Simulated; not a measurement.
System: HSiOI, charge 0, singlet. No result for the triplet is given here. HSiOI (SMILES I[Si]O).
B3LYP-D3(BJ)/def2-TZVP minimum from the program:
```xyz
4

Si    -0.2007    -1.3085     1.1035
I      0.2142     0.7463    -0.2903
O     -0.9191    -2.2615    -0.0390
H     -1.1890    -3.1428     0.2460
```

Total energies in def2-SVP, 18 correlated electrons, 15 frozen orbitals. Radicals and triplets start from unrestricted determinants; spin-orbit coupling is neglected. Correlated methods leave the cores frozen (noble-gas shells, and filled d and f shells in the p block). Past Kr the def2 sets carry scalar-relativistic core potentials. Spin-orbit terms, left out, reach several kcal/mol for Br and I, and more for heavier atoms. The restricted determinant is stable towards broken spin symmetry.

```
method    program  energy (Eh)  minus CCSDT(Q) (mEh)
--------  -------  -----------  --------------------
HF        unnamed   -660.92616                399.49
MP2       unnamed   -661.28869                 36.96
CCSD      unnamed   -661.31307                 12.59
CCSD(T)   unnamed   -661.32360                  2.05
CCSDT(Q)  unnamed   -661.32565                  0.00
```

Rough core times of the program's runs on a shared machine: CCSD(T) under 20 s, CCSDT(Q) 80 s.
